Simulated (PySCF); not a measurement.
Bonds to the group Y in Y-Sn(OCH3)3. Isolated molecules, 0 K electronic values unless said otherwise. Each species was relaxed from one start; no search for lower structures was made at this level. In the def2 sets, heavy atoms carry core potentials. Strings in code marks are SMILES.

The S1–T1 gap (TDA) from two functionals at the same geometries (PBE0-D3(BJ)/def2-SVP), both in PySCF: PBE-D3(BJ)/def2-SVP and PBE0-D3(BJ)/def2-SVP. Excitations are Tamm–Dancoff values on a coarser integration grid. The basis has no diffuse functions, so Rydberg states are missing or too high.

```
species                                                         PBE-D3(BJ)/def2-SVP (eV)
--------------------------------------------------------------  ------------------------
Y = methyl (`C[O][Sn]([CH3])([O]C)[O]C`)                                            0.30
Y = ethyl (`C[CH2][Sn]([O]C)([O]C)[O]C`)                                            0.31
Y = n-butyl                                                                         0.31
Y = trifluoromethyl (`C[O][Sn]([O]C)([O]C)[C](F)(F)F`)                              0.30
Y = 2,2,2-trifluoroethyl (`C[O][Sn]([CH2]C(F)(F)F)([O]C)[O]C`)                      0.30
Y = cyclopentyl                                                                     0.26
```

Q: What does PBE0-D3(BJ)/def2-SVP give for each?

A: 
- Y = methyl (`C[O][Sn]([CH3])([O]C)[O]C`): 0.47
- Y = ethyl (`C[CH2][Sn]([O]C)([O]C)[O]C`): 0.54
- Y = n-butyl: 0.53
- Y = trifluoromethyl (`C[O][Sn]([O]C)([O]C)[C](F)(F)F`): 0.51
- Y = 2,2,2-trifluoroethyl (`C[O][Sn]([CH2]C(F)(F)F)([O]C)[O]C`): 0.45
- Y = cyclopentyl: 0.57
Over these rows, drawn at random from the members with no instability flagged (it was tested for open shells, ions and some series alone), PBE minus PBE0-D3(BJ): mean -0.22 eV, from -0.31 eV to -0.15 eV.
